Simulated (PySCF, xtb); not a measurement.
C3H7ClSi, SMILES C[SiH2]/C=C/Cl.

GFN2-xTB (xtb) at its own geometry gives an orbital gap of 4.28 eV and a dipole moment of 1.97 D.

Geometry: PBE0-D3(BJ)/def2-SVP. The structure was generated by enumeration; whether it is a known compound was not checked. The values are those of a single conformer.

Q: What does PBE/def2-TZVP (PySCF) give? (The exact figures need the calculation; the answer reports its results.)

A: gap 4.72 eV (levels -6.37 and -1.64 eV), dipole 1.36 D.
